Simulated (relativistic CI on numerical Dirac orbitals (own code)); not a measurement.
# Level scheme of Mc54+

Method of calculation: Dirac-Coulomb-Breit CI, separate exchange-only KLI orbitals for each configuration, model QED (radiative potential, 1s self-energy scaled to tabulated hydrogen-like ionisation energies up to Z = 110 and extrapolated), unscaled Slater integrals (own radial code, finite nucleus).

Configurations in the expansion (outside the closed core [Kr]): 4d10 4f14 5s, 4d10 4f14 5p, 4d10 4f14 5d, 4d10 4f13 5s2, 4d10 4f14 5f, 4d10 4f14 5g, 4d10 4f12 5s 5p2, 4d10 4f13 5s 5p, 4d10 4f13 5p2, 4d10 4f12 5s2 5p, 4d10 4f12 5s 5d2, 4d9 4f14 5s2, 4d10 4f13 5p 5d, 4d10 4f14 6s, 4d10 4f13 5s 5d, 4d10 4f12 5s2 5d. Levels of other configurations are missing.

The lowest level is 4d10 4f14 5s 2S_1/2, with 100 % of that term; Hund's rules for 4d10 4f14 5s give 2S with J = 1/2, in agreement.

```tsv
No.	Configuration	Term	J	E (10³ cm⁻¹)	%	Next component (%)
1	4d10 4f14 5s	2S	1/2	0.0	100	
2	4d10 4f14 5p	2P°	1/2	974.2	100	
3	4d10 4f13 5s2	2F°	7/2	3415.3	100	
4	4d10 4f14 5p	2P°	3/2	3684.0	100	
5	4d10 4f13 5s2	2F°	5/2	3768.1	100	
6	4d10 4f13 5s 5p	4D	7/2	4281.3	31	27 4F
7	4d10 4f13 5s 5p	2G	9/2	4350.0	42	32 4G
8	4d10 4f13 5s 5p	2G	7/2	4351.9	33	28 2F
9	4d10 4f13 5s 5p	2D	5/2	4354.3	40	27 2F
10	4d10 4f13 5s 5p	4G	5/2	4636.4	56	16 2F
11	4d10 4f13 5s 5p	2G	7/2	4704.9	42	31 4G
12	4d10 4f13 5s 5p	2D	5/2	4710.5	29	28 2F
13	4d10 4f13 5s 5p	4F	3/2	4713.6	46	42 2D
14	4d10 4f14 5d	2D	3/2	5142.8	100	
15	4f13 5p2(1S)	2F°	7/2	5373.6	38	17 4F°
16	4d10 4f14 5d	2D	5/2	5592.4	100	
17	4f13 5p2(1S)	2F°	5/2	5732.8	42	29 4G°
18	4d10 4f13 5s 5p	4G	11/2	7013.0	100	
19	4d10 4f13 5s 5p	2D	3/2	7031.9	74	22 4D
20	4d10 4f13 5s 5p	4D	5/2	7037.6	38	29 2F
21	4d10 4f13 5s 5p	2F	7/2	7046.8	35	29 4D
22	4d10 4f13 5s 5p	4F	9/2	7048.2	55	28 2G
23	4d10 4f13 5s 5p	2D	5/2	7128.2	66	20 2F
24	4d10 4f13 5s 5p	2G	9/2	7143.9	71	16 4F
25	4d10 4f13 5s 5p	2F	7/2	7166.9	67	17 2G
26	4d10 4f13 5s 5p	4D	1/2	7352.1	100	
27	4d10 4f14 5f	2F°	5/2	7354.5	100	
28	4d10 4f13 5s 5p	4D	3/2	7371.9	64	23 4F
29	4d10 4f13 5s 5p	2G	9/2	7383.2	59	37 4G
30	4d10 4f13 5s 5p	4F	5/2	7396.0	48	22 4D
```

Energies count from the lowest computed level; ° marks odd parity. Percentages are summed over parent terms; the parents shown are those of the largest component, closed shells are left out there.

The mean weight of the leading LS term, summed over parents, in these 30 levels is 66 %, and that of the leading jj configuration (from the same eigenvectors) 100 %, so jj coupling describes them better and the LS labels are nominal.

At this charge energies of transitions that change n are usually good to better than 1 %, and those within a shell (Δn = 0) to a few per cent.

LS names give the leading component of a level, which can be under half, so a name can repeat, a term be missing and a line seem to break the LS rules.

Timing: the calculation behind this took 3 s of wall time on one thread (processor not recorded).
